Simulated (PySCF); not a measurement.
**`Nc1cccnc1`, C5H6N2**

Geometry:
```csv
atom,x (Å),y (Å),z (Å)
N1,2.144,-0.301,-0.019
C2,0.795,-0.035,-0.015
C3,-0.149,-1.037,0.221
C4,-1.493,-0.727,0.139
C5,-1.860,0.573,-0.175
N6,-0.977,1.532,-0.398
C7,0.304,1.241,-0.320
H8,2.762,0.489,0.066
H9,2.445,-1.134,0.461
H10,0.179,-2.039,0.462
H11,-2.243,-1.482,0.319
H12,-2.899,0.863,-0.251
H13,0.989,2.058,-0.509
```

Level of theory: TDDFT wB97X-D/aug-cc-pVDZ excited states, vertical, gas phase in PySCF 2.14.0. Geometry: GFN2-xTB.

**Question.** Give the one- and two-photon strengths of the lowest singlets.

**Answer.** δ for parallel linear polarisation; σ at the peak of a Lorentzian of half width 0.1 eV, single beam; Ω is circular over linear.
| state | E (eV) | f | photon λ (nm) | δ (au) | σ (GM) | Ω | main |
| --- | --- | --- | --- | --- | --- | --- | --- |
| S1 | 4.77 | 0.070 | 520 | 22.1 | 0.18 | 1.30 | HOMO→LUMO+1 0.79, HOMO→LUMO+2 0.12 |
| S2 | 5.07 | 0.004 | 489 | 1.16 | 0.01 | 1.44 | HOMO−1→LUMO+1 0.82, HOMO−1→LUMO+2 0.14 |
| S3 | 5.27 | 0.007 | 471 | 38.1 | 0.39 | 1.50 | HOMO→LUMO 0.83 |
| S4 | 5.71 | 0.178 | 434 | 78.8 | 0.94 | 0.56 | HOMO→LUMO+5 0.60, HOMO→LUMO+6 0.19 |
| S5 | 5.84 | 0.001 | 425 | 0.5 | 0.01 | 0.82 | HOMO−1→LUMO+5 0.62, HOMO−1→LUMO+6 0.27 |

Among these, the strongest one-photon state is S4, the strongest two-photon state S4, with a dipole change of 1.4 D (relaxed, norm of the difference vector).

The PySCF run behind this (13 atoms in its input) took 45 s on one thread of Arm Neoverse V2. The host was shared with other jobs.
